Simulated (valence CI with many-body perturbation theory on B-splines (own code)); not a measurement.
# Questions on Rn⁴⁶⁺

Level of theory: relativistic CI+MBPT: four valence electrons over a frozen Dirac-Fock core [Kr], a basis of 7 s, 7 p, 8 d, 6 f, 4 g, 1 h functions for each j, with the one-electron correlation potential Σ1, the two-electron term Σ2, the three-electron term Σ3, Breit, model QED; selected CI, second order for the rest, scaled by the run's own slope (own B-spline code, finite nucleus).

The last digits are not significant, and no measured levels were compared; by estimate large intervals hold to a few tenths of a per cent, small ones and those within an open d or f shell to about a per cent. Only levels of the ground parity were solved; by the run's estimate the other parity begins above the list, which can be wrong where configurations are misplaced.

Levels are named by their leading jj configuration (3d3/2^4 stands for four electrons in 3d with j = 3/2), which in mixed levels can hold well under half, so a name can repeat and another be missing.

Rates and lifetimes use the calculated energies. Strong lines usually hold to 10 to 20 %, long lifetimes can be off by a factor of two.

Question: What is the ground level?

Answer: (4d3/2^4) J=0, composition 60 % 4d⁴ ³P + 25 % 4d⁴ ⁵D + 15 % 4d⁴ ¹S.

Question: What is the ionisation energy?

Answer: 2469.2 eV; NIST lists 2467 ± 4 eV (theoretical).

Question: How well does LS coupling describe the low levels?

Answer: Among the lowest 20 levels the leading LS term, summed over configurations, holds 48 % on average. For single configurations the figures are 48 % in LS and 98 % in jj coupling. Terms mix most in the J = 4 level at 42.47 eV, where the leading one holds 28 %.

Question: Name the longest-lived excited levels whose lifetime is computed, and their main decay.

Answer: (4d3/2^3 4d5/2) J=3 at 45.23 eV lives 9.76 ms, mostly by M1 to (4d3/2^3 4d5/2) J=4; (4d3/2^2 4d5/2^2) J=6 at 83.19 eV lives 7.61 ms, mostly by E2 to (4d3/2^3 4d5/2) J=4. The lifetime of (4d3/2^3 4d5/2) J=4 is too uncertain to give, and may be longer.

Cost: the calculation behind this needed 35 s (wall time) on one thread of Intel Xeon 6975P-C (Granite Rapids). The host was shared, so the time is rough.
